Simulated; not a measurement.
Reactions of `BO[SiH2][GeH3]`.

Gas-phase electronic energies from the program, PBE0-D4/def2-TZVP geometries. CCSD(T)/CBS is the MP2 limit (def2-TZVPP, def2-QZVPP) plus CCSD(T) − MP2 in def2-TZVPP, frozen cores. This one scheme is used for every species. DFT in def2-TZVPP. For Ge outer-core shells are correlated without core-valence functions, which leaves a few kJ/mol of doubt a bond. Scalar relativity is left out up to krypton. One conformer a species, not always the lowest.

```tsv
reaction	PBE-D4 (kJ/mol)	PBE0-D4 (kJ/mol)	CCSD/CBS(def2) (kJ/mol)	MP2/CBS(def2) (kJ/mol)	CCSD(T)/CBS(def2) (kJ/mol)
`BO[SiH2][GeH3]` + `CCBS[SiH3]` → `BO[SiH2]S[SiH3]` + `CC[BH][GeH3]`	45	42	35	35	37
`BO[SiH2][GeH3]` + CH₃SH → `CS[SiH2][GeH3]` + `BO`	3	8	22	14	18
`BO[SiH2][GeH3]` + `CSS` → `CS[S][GeH3]` + `BO[SiH3]`	-27	-29	-34	-43	-35
`BO[SiH2][GeH3]` + `BO` → `B[O][GeH3]` + `BO[SiH3]`	8	4	-10	-12	-8
`BO[SiH2][GeH3]` + `BO` → `BOB` + `O[SiH2][GeH3]`	40	35	30	31	32
`BO[SiH2][GeH3]` + `NC=O` → `O=C[NH][GeH3]` + `BO[SiH3]`	15	11	-4	-8	-4
`BO[SiH2][GeH3]` + `[BH2][AlH][OH]` → `B[O][AlH][BH2]` + `O[SiH2][GeH3]`	-2	-3	-2	0	0
`BO[SiH2][GeH3]` + `C#CS` → `BSC#C` + `O[SiH2][GeH3]`	51	59	92	59	78
`BO[SiH2][GeH3]` + H₂S → `[SH][GeH3]` + `BO[SiH3]`	-21	-25	-30	-35	-29
`BO[SiH2][GeH3]` + `BCC=N` → `B[CH]([GeH3])C=N` + `BO[SiH3]`	7	7	2	-11	-2
```

Largest T1 diagnostic: 0.016, for `NC=O`.

Wall-clock times of runs on species here (3 to 14 atoms): PBE-D4/def2-TZVPP single point (23 runs), 0.2 to 5.5 s each on 2 to 4 threads, plus one NVIDIA H100 GPU for one of the runs; PBE0-D4/def2-TZVP vibrational analysis (19 runs), 2.9 s to 3.3 min each on 2 to 4 threads. They ran on various AMD EPYC, Arm Neoverse and Intel Xeon processors (where recorded). Some hosts and some GPUs were shared, so the times are rough. The program was a development build.
